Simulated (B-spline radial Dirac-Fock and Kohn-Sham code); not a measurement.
Calculated with a radial finite-basis atomic code, using relaxed Dirac-Fock hole states (ΔSCF) with Breit and QED corrections and a finite nucleus. Correlation energy is missing from these numbers.

Question: An atom or ion in its tabulated ground configuration has these computed binding energies (the last is its least bound level). Which is it?

| level | binding energy (eV) |
| --- | --- |
| 2s | 12008.4 |
| 3s | 3033.5 |
| 3p1/2 | 2790.4 |
| 4p1/2 | 777.8 |
| 4p3/2 | 713.1 |
| 4d3/2 | 545.9 |
| 4f | 324.0 |

Answer: Ta¹⁴⁺: Z = 73 with 59 electrons, [Kr] 4d10 4f11 5s2.

Question: An atom or ion in its tabulated ground configuration has these computed binding energies (the last is its least bound level). Which is it?

```
level  binding energy (eV)
   2s              12715.4
2p1/2              12151.6
2p3/2              10814.4
   3s               3433.6
3p1/2               3185.1
3d3/2               2479.0
   4f                589.7
```

Answer: W²¹⁺: Z = 74 with 53 electrons, [Kr] 4d10 4f7.

Question: Identify the element and charge state from the binding energies below (tabulated ground configuration; the least bound level is included).

```
level  binding energy (eV)
   3s               2505.1
3d5/2               1629.4
4p1/2                500.6
4d3/2                297.8
4d5/2                288.6
   5s                146.1
   4f                102.0
```

Answer: Yb⁶⁺: Z = 70 with 64 electrons, [Kr] 4d10 4f12 5s2 5p4.

Question: Identify the element and charge state from the binding energies below (tabulated ground configuration; the least bound level is included).

| level | binding energy (eV) |
| --- | --- |
| K | 148422.3 |
| M2 | 9858.8 |
| M3 | 8383.6 |
| M4 | 7735.2 |
| N3 | 3908.9 |
| N4 | 3603.0 |
| N5 | 3513.9 |

Answer: Md⁵⁵⁺: Z = 101 with 46 electrons, [Kr] 4d10. The hydrogen-like estimate √(E/Ry) = 104.4 for the K level lies 3.4 above Z (screening lowers it, relativity raises it); the outermost level, at 3513.9 eV, fixes the charge.
